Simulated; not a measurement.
Results at the PBE0-D4/def2-TZVP geometry: HOMO energy (ωB97M-V/def2-TZVPP) -10.76 eV; HOMO energy (B3LYP/def2-TZVPP) -8.38 eV; LUMO energy (PBE0/def2-TZVPP) -0.72 eV.

Each molecule was computed in one conformer, which needn't be the lowest.

(1) Which molecule gave them?
A. `CC(C)[O][Ga]([Br])[O][SiH3]`
B. `C[Si](C)(C)[CH2][Ga]([F])[F]`
C. `[NH2][GaH2]`
D. `C[S][GaH2]`

Answers

(1) B. The others give `[NH2][GaH2]`: -9.78, -7.18, -0.73; `C[S][GaH2]`: -9.27, -6.91, -1.36; `CC(C)[O][Ga]([Br])[O][SiH3]`: -10.63, -8.02, -1.36.

B3LYP here is the variant with VWN-RPA as its local correlation; programs differ in this.

Wall-clock times of runs on species here: PBE0-D4/def2-TZVP relaxation (4 runs), 2.3 s to 1.8 min each. They ran on 2 to 4 threads of AMD EPYC 7R13 or AMD EPYC 9R45 (where recorded), plus one NVIDIA H100 GPU for 2 of the runs. Some shared hosts and GPUs; development build.
